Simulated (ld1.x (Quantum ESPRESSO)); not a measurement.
## Pseudopotential generation for boron: PAW, PBE, scalar-relativistic.

boron (B), PAW, made with ld1.x (Quantum ESPRESSO) 7.5 (PBE, scalar-relativistic). Core [He], reference 2s2 2p0.5 (charge +0.5). Waves: 2s (bound): rcut 0.75, rcutus 1.00 bohr; 2s channel at -0.55 Ry: rcut 0.75, rcutus 1.00 bohr; 2p (bound): rcut 2.55, rcutus 3.35 bohr; 2p channel at 1.1 Ry: rcut 2.55, rcutus 3.35 bohr. Local part: all-electron potential smoothed inside 2.55 bohr (lloc = -1). Core correction: Bessel-smoothed model core inside 0.85 bohr. Augmentation charge: BESSEL, radius 0.55 bohr.

All-electron outer shells of the reference configuration (PBE, scalar-relativistic, ld1.x):

```tsv
shell	level (eV)	outermost node (bohr)	outermost maximum (bohr)
2s	-14.13	0.46	1.48
2p	-8.09	–	1.48
```

Does this generation succeed?

No. ld1.x (Quantum ESPRESSO) 7.5 stopped with "run_pseudo: Errors in PS-KS equation": the pseudo-atom solver did not find the valence states with the expected number of nodes, which is the usual sign of a ghost state. Before that it printed "Warning: n=1, l=0 expected 0 nodes, found 1".

Run time: the run behind this lasted 0.47 s of wall time on one thread (processor not recorded).
